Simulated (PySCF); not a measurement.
**Ionisation energy of Es⁸³⁺ by level of theory**

Es⁸³⁺ [Ne] 3s2 3p4 (3P) → Es⁸⁴⁺ [Ne] 3s2 3p3 (4S), as a difference of total energies. Computed with PySCF 2.14 in an even-tempered Gaussian basis (16 s from 30 bohr⁻², ratio 2.5; 13 p from 39 bohr⁻², ratio 2.5; 4 d from 150 bohr⁻², ratio 2.7; 4 f from 230 bohr⁻², ratio 2.7), with the spin-free X2C one-electron Hamiltonian (Gaussian nucleus). Correlated levels: outer shells: 1s2 frozen; virtual orbitals above 40 to 60 times the deepest correlated orbital energy dropped. The calculations carry no spin-orbit coupling.

```
                method  ionisation energy (eV)
                   UHF                 12348.0
    MP2 (outer shells)                 12349.6
SCS-MP2 (outer shells)                 12349.6
   CCSD (outer shells)                 12349.6
CCSD(T) (outer shells)                 12349.6
```

Spin-orbit coupling is strong in these open shells (close to jj coupling). The scalar numbers leave it out and a first-order estimate fails, so it can dominate the gap to the real levels.

The ground level that NIST lists for one species does not belong to the high-spin term computed here, so part of any gap is the choice of state.

Breit and QED terms and the two-electron picture change are absent.

For comparison: 11930 ± 190 eV (theoretical estimate listed by NIST; NIST Atomic Spectra Database, ionization energies).
